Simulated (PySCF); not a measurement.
Species: Au(CO)Me, C2H3AuO (singlet state).
Cartesian coordinates in Å at the PBE0-D3(BJ)/def2-SVP level; atoms count from 1:
```
atom  x, y, z in Å
Au1   -0.008    0.012    0.615
C2    -0.035    0.053    2.579
O3    -0.051    0.082    3.709
C4     0.020   -0.030   -1.431
H5    -1.004   -0.069   -1.837
H6     0.565   -0.915   -1.797
H7     0.513    0.867   -1.838
```

Theory: PBE0-D3(BJ)/def2-SVP geometry optimisation, gas phase, def2 core potentials past Kr (PySCF).

Q: Which atoms are bound to Au1, and at what distances?

A: 2 atoms: C2 1.964 Å, C4 2.046 Å. The nearest atom not counted as bound is H6, at 2.65 Å (others tie with it).

Q: What is the shape at Au1?

A: Linear: angle 180.0°. The Au–C distances aren't all alike: 1.964 to 2.046 Å.

Q: What are the other bond lengths?

A: C2–O3 1.131 Å; C4–H5, C4–H6, C4–H7 1.102 Å.

Q: Give some angles away from the centre.

A: Au1–C2–O3 179.8°.

Q: What are the rotational constants (commonest isotopes, rigid rotor)?

A: A = 157737, B = 1926, C = 1926 MHz: a prolate symmetric top.

Point group: C3v (every atom within 0.08 Å of its image). Charge 0, singlet. Whether it is a minimum is left open (no frequencies).

Timing: the PBE0-D3(BJ)/def2-SVP geometry optimisation behind this (7 atoms in its input) took 24 s (wall time) on one thread (processor not recorded).
